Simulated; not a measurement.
Harmonic frequencies (cm⁻¹) at PBE0-D4/def2-TZVP from the program: 112, 147, 213, 221, 261, 276, 326, 362, 374, 688, 762, 776, 809, 819, 832, 907, 958, 984, 1288, 1448, 1451, 3056, 3139, 3146, 3920, 3930, 3933.

Each molecule was computed in one conformer, which needn't be the lowest.

Which molecule is it?
A. `CS[SiH](Cl)Cl`
B. `CO[Si](F)(Cl)Cl`
C. `CO[SiH](O)O`
D. `C[Si](O)(O)O`

D.

Wall times of runs on species here: PBE0-D4/def2-TZVP vibrational analysis (4 runs), 68 s to 8.4 min each. They ran on 2 to 4 threads (processor not recorded). Development build of the program.
